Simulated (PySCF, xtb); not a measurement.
One start, two levels: Au2Cl2, start arrangement: twisted.

```xyz
4

Au     0.1404    -1.3987    -0.7065
Au     0.9809     0.3830     1.1689
Cl    -0.2278    -0.2829    -2.7752
Cl    -0.8935     1.2986     2.3128
```
Charge 0, spin multiplicity 1.

With GFN2-xTB as run in xtb the first stationary point (very flat minimum (lowest mode 5i cm⁻¹; its symmetry is not resolved)) lies 4.80 kcal/mol below the start; the network of the start is kept, and the end is a trans-bent chain Cl–Au–Au–Cl; point group C2h.

Question: What does PBE-D3(BJ)/def2-SVP with def2 ECPs, restricted, density fitting in PySCF give from the same start?

Answer: The same connectivity: the first stationary point (minimum) lies 12.2 kcal/mol below the start; the network of the start is kept, and the end is a trans-bent chain Cl–Au–Au–Cl; point group C2h.
Bond lengths (Å): Au1–Au2 2.576, Au1–Cl3 2.257, Au2–Cl4 2.257; angles (°): Au2–Au1–Cl3 134.9, Au1–Au2–Cl4 134.9. Spin–orbit coupling is left out, which matters for heavy atoms.
PBE-D3(BJ): Another start of this set ends 9.11 kcal/mol lower at this level (planar, 4 bonds (1 Au with 2 neighbours, 1 Au with 3 neighbours, 1 Cl with 1 neighbour, 1 Cl with 2 neighbours); Cs). Bonds are judged by distance (1.2 times the sum of covalent radii, 1.32 for bridging hydrogen, 1.5 where pieces are held stiffly; atoms across a flat four-ring of two O, N, S or halogen bridges, and doubly bridged s-block atoms, are not joined).
